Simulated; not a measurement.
Relaxation path of Ga2H2Cl4, started as two Cl2GaH units with each H bonded to one Ga only, not bridging (intended: bonds 4 Cl–Ga, 1 Ga–Ga, 2 Ga–H) (torsions set: Cl4-Ga1-Ga2-Cl7 = 120 deg). The numbers are results of PBE0/def2-TZVP, restricted, not measurements.

```xyz
8

Ga     1.3706    -0.4354    -0.0101
Ga    -1.3906     0.4072     0.0039
H     -0.9403    -1.0604    -0.4020
Cl     2.2297     0.0415     1.8124
Cl     2.2474     0.0290    -1.8281
H      0.1887    -1.4870    -0.0180
Cl    -1.7025     1.7809    -1.5117
Cl    -2.0030     0.7239     1.9535
```
Charge 0, spin multiplicity 1.

Energy above the end point at the optimiser's evaluations (trial steps that it rejected included):

(evaluation, kcal/mol): (1, 47.05); (3, 8.19); (6, 1.56); (8, 0.92); (10, 0.60); (13, 0.44); (15, 0.35); (18, 0.18); (20, 0.12); (22, 0.08); (25, 0.04); (27, 0.02); (29, 0.02); (32, 0.01); (34, 0.00); (37, 0.00); (39, 0.00); (41, 0.00); (44, 0.00); (46, 0.00)

Distances along the way (Å):

```
evaluation  H3–Cl5  Ga1–Ga2
----------  ------  -------
1             3.66     2.89
10            5.87     5.61
19            7.39     7.74
28            9.42    10.58
37           11.03    12.66
46           11.88    13.73
```

Outcome: it ends as separated Cl2GaH + Cl2GaH (closest contact H3···Cl5 11.9 Å), SMILES [Cl][GaH][Cl].[Cl][GaH][Cl]; no bound minimum reached, the pieces drift apart (C1). Distances between the pieces and their soft modes are only loosely converged. Another start of this set ends 23.0 kcal/mol lower at this level (bonds 6 Cl–Ga, 2 Ga–H; C2v).
